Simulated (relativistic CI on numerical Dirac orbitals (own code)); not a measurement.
**Line list: Electric-dipole lines, Fr¹⁵⁺**

These numbers are calculated, not measured: Dirac-Coulomb-Breit CI, separate exchange-only KLI orbitals for each configuration, model QED (radiative potential, 1s self-energy scaled to tabulated hydrogen-like ionisation energies), unscaled Slater integrals (own radial code, finite nucleus).

Configurations in the expansion (outside the closed core [Kr] 4d10 4f14): 5s2 5p6 5d4, 5s2 5p6 5d3 5f, 5s2 5p5 5d5, 5s2 5p6 5d3 6s, 5s2 5p6 5d3 6p, 5s2 5p6 5d3 5g, 5s 5p6 5d5, 5s2 5p5 5d4 5f, 5s2 5p6 5d2 5f 6s, 5s2 5p6 5d2 6s 6p, 5s2 5p6 5d3 6d, 5s2 5p5 5d4 5g, 5s 5p6 5d4 5f, 5s2 5p6 5d3 7s, 5s2 5p5 5d4 6s, 5s2 5p6 5d3 6f, 5s2 5p6 5d3 7p, 5s2 5p6 5d3 8s, 5s2 5p6 5d2 5f2, 5s2 5p6 5d 5f3, 5s2 5p6 5d 5f2 6s, 5s2 5p6 5d 5f2 6p, 5s2 5p6 5d 5f2 5g, 5s2 5p6 5d2 6s2, 5s2 5p6 5d 5f 6s2, 5s2 5p6 5d 6s2 6p, 5s2 5p6 5d 5g 6s2, 5s2 5p6 5d2 6p2, 5s2 5p6 5d 5f 6p2, 5s2 5p6 5d 6s 6p2, 5s2 5p6 5d 6p3, 5s2 5p6 5d 5g 6p2, 5p6 5d6, 5p5 5d7. Double excitations out of closed p, d and f shells are left out; levels of such configurations are missing from the list, as are those of other unlisted configurations, and high levels can miss mixing partners. These lack a partner that the ground configuration has and come out too high: 5s2 5p5 5d4 5f, 5s2 5p6 5d3 6d, 5s2 5p5 5d4 5g, 5s 5p6 5d4 5f, 5s2 5p6 5d3 7s.

```
λ vac (Å)                  Lower                       Upper   A (s⁻¹)        gf  Branching (%)
   103.44   5s2 5p6 5d4 3P_0 [1]  5s2 5p6 5d3 5f 3D°_1 [355]  3.09e+11  1.49e+00           54.1
   104.12   5s2 5p6 5d4 5D_1 [2]  5s2 5p6 5d3 5f 3P°_0 [400]  1.10e+12  1.79e+00           79.5
   104.24   5s2 5p6 5d4 5D_1 [2]  5s2 5p6 5d3 5f 5F°_1 [397]  1.62e+12  7.94e+00           97.3
   104.57   5s2 5p6 5d4 3P_0 [1]  5s2 5p6 5d3 5f 3D°_1 [336]  1.04e+12  5.12e+00           94.3
   109.85   5s2 5p6 5d4 5D_2 [3]  5s2 5p6 5d3 5f 3D°_3 [350]  1.26e+11  1.60e+00           49.1
   110.05   5s2 5p6 5d4 5D_3 [5]  5s2 5p6 5d3 6p 3F°_4 [360]  1.34e+11  2.19e+00           41.9
   113.35   5s2 5p6 5d4 5D_4 [7]  5s2 5p6 5d3 6p 3G°_5 [365]  1.16e+11  2.46e+00           65.0
   113.98  5s2 5p6 5d4 3H_5 [10]  5s2 5p6 5d3 5f 3H°_6 [380]  1.60e+11  4.04e+00           28.6
   114.27  5s2 5p6 5d4 3G_4 [13]  5s2 5p6 5d3 5f 1G°_4 [393]  3.47e+11  6.12e+00           60.3
   114.37   5s2 5p6 5d4 5D_4 [7]  5s2 5p6 5d3 6p 3D°_3 [354]  1.77e+11  2.43e+00           59.4
   114.58  5s2 5p6 5d4 3G_4 [13]  5s2 5p6 5d3 6p 3G°_3 [390]  1.80e+11  2.47e+00           33.0
   114.71  5s2 5p6 5d4 3H_6 [12]  5s2 5p6 5d3 5f 3H°_6 [380]  3.84e+11  9.86e+00           68.9
   114.73  5s2 5p6 5d4 3H_6 [12]  5s2 5p6 5d3 6p 3G°_5 [379]  3.17e+11  6.88e+00           57.1
   114.83  5s2 5p6 5d4 3H_5 [10]  5s2 5p6 5d3 6p 3G°_4 [363]  1.46e+11  2.59e+00           51.9
   117.12   5s2 5p6 5d4 5D_1 [2]  5s2 5p6 5d3 5f 1D°_2 [216]  1.11e+11  1.15e+00           51.2
   119.42  5s2 5p6 5d4 3G_5 [20]  5s2 5p6 5d3 5f 3H°_6 [394]  1.23e+11  3.41e+00           31.5
   119.77  5s2 5p6 5d4 1I_6 [23]  5s2 5p6 5d3 5f 3H°_6 [394]  2.44e+11  6.83e+00           62.6
   120.14  5s2 5p6 5d4 3G_5 [20]  5s2 5p6 5d3 5f 3F°_4 [391]  1.68e+11  3.27e+00           45.0
   120.48  5s2 5p6 5d4 3H_5 [10]  5s2 5p6 5d3 6p 3G°_5 [294]  9.52e+10  2.28e+00           39.9
   121.29  5s2 5p6 5d4 3H_6 [12]  5s2 5p6 5d3 6p 3G°_5 [294]  9.61e+10  2.33e+00           40.2
```

Terms are leading LS components. Brackets give the number of a level in order of energy, since labels repeat. The list gives strong lines, with weight on those to low levels, without lines whose two gauges differ by over a factor of 2.5, among the lowest 400 of 11259 levels, so that lines to higher ones, which can be the strongest, are missing. Levels whose partners in the same complex of configurations lie outside the list can be far off, and so can their lines. Rates are taken at the computed energies, electric ones in the length gauge.

At this charge energies of transitions that change n are usually good to better than 1 %, and those within a shell (Δn = 0) to a few per cent. Terms inside the open d or f shell come out 10 to 20 % too wide with unscaled integrals. Levels and lines within the n = 5 or 6 shells can be off by up to 10 % or somewhat more, and those that change n by about 2 %, since core polarisation is missing.

LS names give the leading component of a level, which can be under half, so a name can repeat, a term be missing and a line seem to break the LS rules.

Timing: the run behind this took 16 s on one thread of AMD EPYC 7B13 (Zen 3). The host was shared, so the time is rough.
